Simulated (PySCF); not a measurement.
Ga(OH)3(OH2) (GaH5O4), SMILES O.[OH][Ga]([OH])[OH] (of its parts, which are bonded in the computed structure), neutral, multiplicity 1.

Coordinates come from a PBE0-D3(BJ)/def2-SVP optimisation. The structure was generated by enumeration; whether it is a known compound was not checked. One conformer was computed; it need not be the lowest.

Two levels are set side by side: TDDFT-PBE/def2-SVPD (PySCF) and TDDFT-PBE0/def2-SVPD (PySCF). Vertical, same geometry. The lowest singlet is HOMO→LUMO 98 % with PBE and HOMO→LUMO 94 % with the other functional; states are paired by order. Differences are taken from unrounded values.

```tsv
quantity	TDDFT-PBE0	TDDFT-PBE	TDDFT-PBE minus TDDFT-PBE0
lowest singlet excitation (eV)	6.41	5.29	-1.13
lowest triplet excitation (TDA) (eV)	6.09	5.09	-1.00
first bright state (f over 0.05) (eV)	6.59	5.61	-0.98
its oscillator strength	0.05	0.07	0.02
```

A lower first singlet is the usual sign of a functional without exact exchange. Differences between two approximate levels are no errors against the true value.

Rough cost on one machine, each run with all the roots and properties that it gave: TDDFT-PBE0 against TDDFT-PBE about 4 times.
